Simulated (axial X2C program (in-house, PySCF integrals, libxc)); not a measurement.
Photoelectron levels of MtB by EOM-IP-CCSD

Calculated with an in-house all-electron X2C program for linear molecules (integrals from PySCF): two-component X2C with atomic mean-field Coulomb and Gaunt terms, Gaussian nuclei, basis Mt dyall-cv3z, B dyall-v3z with contracted cores.

R = 1.968 Å (1.045 times 1.883 Å, the PBE0 minimum at charge 0 for the lowest determinant).

Vertical ionisation energies of MtB to the states of MtB⁺:

```tsv
Ω of MtB⁺	vertical IE (eV)	above lowest (cm⁻¹)	ionised spinor	one-hole weight
1/2	8.884	0	37% B pσ, 26% B sσ, 16% Mt pσ	0.93
3/2	10.185	10487	69% Mt dπ, 14% Mt dδ, 13% B pπ	0.93
1/2	10.516	13156	32% Mt dσ, 28% Mt sσ, 25% Mt dπ	0.91
1/2	11.845	23875	61% Mt dπ, 14% Mt dσ, 13% Mt sσ	0.89
3/2	12.229	26979	85% Mt dδ, 13% Mt dπ	0.92
```

This point took 19 s on 1 thread of Arm Neoverse N1 (shared host).

Reference electrons by ω block (each with its −ω partner): 1/2: 31, 3/2: 17, 5/2: 7, 7/2: 2. 12 electrons of MtB correlated (inner shells frozen), 94 natural virtual spinors (a truncated set); levels can be off by some tenths of an eV. Roots sought by Ω: (1/2: 4, 3/2: 3, 5/2: 1); the list ends where they run out and leaves out roots under 60 % one-particle weight. The solver can skip a root, and states that need a further excitation, which the method places far too high, are missing though they may lie low or lowest. T1 of the reference 0.039 (Lee–Taylor). Number of frozen shells: Mt 6 s, 5 p, 3 d, 2 f; B 1 s. Large amplitudes in the reference (orbital relaxation or multireference character) lower the reliability.
